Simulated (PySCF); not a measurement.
C$_{2}$H$_{10}$Al$_{2}$, singlet, at a GFN2-xTB geometry (such geometries of metal compounds can be far from the true shape); CCSD(T)/STO-3G run with PySCF.

The PySCF input:
```python
from pyscf import gto, scf, cc

mol = gto.Mole()
mol.atom = '''
    Al    1.28736537   -0.01642584    0.22825477
    Al   -1.29083694    0.01525372    0.20781473
    C     0.02296813    1.65687461   -0.32912975
    H     0.89539828    2.29703449   -0.10511443
    H    -0.83691170    2.31832018   -0.11884823
    H     0.03035899    1.54625732   -1.43281829
    H     1.69750573   -0.02562045    1.72313156
    H     2.40877121   -0.02718069   -0.84858799
    C    -0.01765425   -1.65508046   -0.33835543
    H    -0.89351296   -2.29639794   -0.13170284
    H     0.83879701   -2.31768363   -0.11796905
    H    -0.00747711   -1.53853160   -1.44141118
    H    -1.72472561    0.01643009    1.69600003
    H    -2.39495672    0.03184494   -0.88667205
'''
mol.basis = 'sto-3g'
mol.verbose = 4
mol.build()

mf = scf.RHF(mol)
mf.kernel()

mycc = cc.CCSD(mf)
mycc.kernel()
et = mycc.ccsd_t()
print('E(CCSD(T)) = %.10f' % (mycc.e_tot + et))
```

It wrote (shortened):

```
PySCF version 2.14.0

[INPUT] verbose = 4
[INPUT] num. atoms = 14
[INPUT] num. electrons = 48
[INPUT] charge = 0
[INPUT] spin (= nelec alpha-beta = 2S) = 0
[INPUT] symmetry False subgroup None
[INPUT] Mole.unit = angstrom
[INPUT] Symbol           X                Y                Z      unit          X                Y                Z       unit  Magmom
[INPUT]  1 Al     1.287365370000  -0.016425840000   0.228254770000 AA    2.432767971549  -0.031040338966   0.431339001926 Bohr   0.0
[INPUT]  2 Al    -1.290836940000   0.015253720000   0.207814730000 AA   -2.439328288072   0.028825353181   0.392712924350 Bohr   0.0
[INPUT]  3 C      0.022968130000   1.656874610000  -0.329129750000 AA    0.043403475293   3.131039235646  -0.621965086947 Bohr   0.0
[INPUT]  4 H      0.895398280000   2.297034490000  -0.105114430000 AA    1.692057521607   4.340766084780  -0.198637484440 Bohr   0.0
[INPUT]  5 H     -0.836911700000   2.318320180000  -0.118848230000 AA   -1.581533903444   4.380990209252  -0.224590605089 Bohr   0.0
[INPUT]  6 H      0.030358990000   1.546257320000  -1.432818290000 AA    0.057370176518   2.922002852904  -2.707634154368 Bohr   0.0
[INPUT]  7 H      1.697505730000  -0.025620450000   1.723131560000 AA    3.207820924580  -0.048415633688   3.256246724995 Bohr   0.0
[INPUT]  8 H      2.408771210000  -0.027180690000  -0.848587990000 AA    4.551917883637  -0.051364059977  -1.603598893695 Bohr   0.0
[INPUT]  9 C     -0.017654250000  -1.655080460000  -0.338355430000 AA   -0.033361697435  -3.127648783519  -0.639399095459 Bohr   0.0
[INPUT] 10 H     -0.893512960000  -2.296397940000  -0.131702840000 AA   -1.688494783149  -4.339563179615  -0.248882297427 Bohr   0.0
[INPUT] 11 H      0.838797010000  -2.317683630000  -0.117969050000 AA    1.585096623004  -4.379787304088  -0.222929195675 Bohr   0.0
[INPUT] 12 H     -0.007477110000  -1.538531600000  -1.441411180000 AA   -0.014129690103  -2.907403357989  -2.723872363086 Bohr   0.0
[INPUT] 13 H     -1.724725610000   0.016430090000   1.696000030000 AA   -3.259259042923   0.031048370302   3.204975563954 Bohr   0.0
[INPUT] 14 H     -2.394956720000   0.031844940000  -0.886672050000 AA   -4.525812280987   0.060178215053  -1.675567336807 Bohr   0.0

nuclear repulsion = 210.896521607881
number of shells = 26
number of NR pGTOs = 114
number of NR cGTOs = 38
basis = sto-3g
ecp = {}

******** <class 'pyscf.scf.hf.RHF'> ********
method = RHF
initial guess = minao
damping factor = 0
level_shift factor = 0
DIIS = <class 'pyscf.scf.diis.CDIIS'>
diis_start_cycle = 1
diis_space = 8
diis_damp = 0
SCF conv_tol = 1e-09
SCF conv_tol_grad = None
SCF max_cycles = 50
direct_scf = True
direct_scf_tol = 1e-13
Set gradient conv threshold to 3.16228e-05
Initial guess from minao.
init E= -558.359009666294
  HOMO = -0.291931249568869  LUMO = 0.182781049358853  gap/eV = 12.91758
cycle= 1 E= -558.59220201516  delta_E= -0.233  |g|= 0.245  |ddm|= 3.77
  HOMO = -0.32812046254943  LUMO = 0.348066729253101  gap/eV = 18.39999
cycle= 2 E= -558.623467406097  delta_E= -0.0313  |g|= 0.0588  |ddm|= 0.465
  HOMO = -0.338368122019934  LUMO = 0.350704292018352  gap/eV = 18.75062
cycle= 3 E= -558.625515049406  delta_E= -0.00205  |g|= 0.0124  |ddm|= 0.134
  HOMO = -0.339474640763917  LUMO = 0.352063758097656  gap/eV = 18.81772
cycle= 4 E= -558.625575428809  delta_E= -6.04e-05  |g|= 0.00135  |ddm|= 0.0218
  HOMO = -0.339399204251343  LUMO = 0.351650304761396  gap/eV = 18.80441
cycle= 5 E= -558.625576582698  delta_E= -1.15e-06  |g|= 0.000248  |ddm|= 0.00298
  HOMO = -0.339376537439027  LUMO = 0.351716876288763  gap/eV = 18.80561
cycle= 6 E= -558.625576623583  delta_E= -4.09e-08  |g|= 3.83e-05  |ddm|= 0.000599
  HOMO = -0.339383096211712  LUMO = 0.35171254111042  gap/eV = 18.80567
cycle= 7 E= -558.625576624653  delta_E= -1.07e-09  |g|= 4.28e-06  |ddm|= 9.89e-05
  HOMO = -0.339383017768959  LUMO = 0.351712350068547  gap/eV = 18.80566
cycle= 8 E= -558.625576624667  delta_E= -1.32e-11  |g|= 6.56e-07  |ddm|= 1.17e-05
  HOMO = -0.339383211201947  LUMO = 0.351712270474621  gap/eV = 18.80567
Extra cycle  E= -558.625576624668  delta_E= -1.25e-12  |g|= 1.8e-07  |ddm|= 1.25e-06
converged SCF energy = -558.625576624668

******** <class 'pyscf.cc.ccsd.CCSD'> ********
CC2 = 0
CCSD nocc = 24, nmo = 38
max_cycle = 50
direct = 0
conv_tol = 1e-07
conv_tol_normt = 1e-05
diis_space = 6
diis_start_cycle = 0
diis_start_energy_diff = 1e+09
Init t2, MP2 energy = -558.828649968623  E_corr(MP2) -0.203073343955319
Init E_corr(CCSD) = -0.203073343955339
cycle = 1  E_corr(CCSD) = -0.242354028981331  dE = -0.039280685  norm(t1,t2) = 0.0614459
cycle = 2  E_corr(CCSD) = -0.256012046567352  dE = -0.0136580176  norm(t1,t2) = 0.0230102
cycle = 3  E_corr(CCSD) = -0.263889464721451  dE = -0.00787741815  norm(t1,t2) = 0.00908474
cycle = 4  E_corr(CCSD) = -0.264076065287241  dE = -0.000186600566  norm(t1,t2) = 0.00106805
cycle = 5  E_corr(CCSD) = -0.264052184084504  dE = 2.38812027e-05  norm(t1,t2) = 0.000312599
cycle = 6  E_corr(CCSD) = -0.264056416623045  dE = -4.23253854e-06  norm(t1,t2) = 6.01903e-05
cycle = 7  E_corr(CCSD) = -0.264057360322568  dE = -9.43699523e-07  norm(t1,t2) = 1.54446e-05
cycle = 8  E_corr(CCSD) = -0.264057189524545  dE = 1.70798023e-07  norm(t1,t2) = 4.93264e-06
cycle = 9  E_corr(CCSD) = -0.264057140065528  dE = 4.9459017e-08  norm(t1,t2) = 1.69925e-06
CCSD converged
E(CCSD) = -558.8896337647334  E_corr = -0.2640571400655281
CCSD(T) correction = -0.00346774363274541
E(CCSD(T)) = -558.8931015084
```
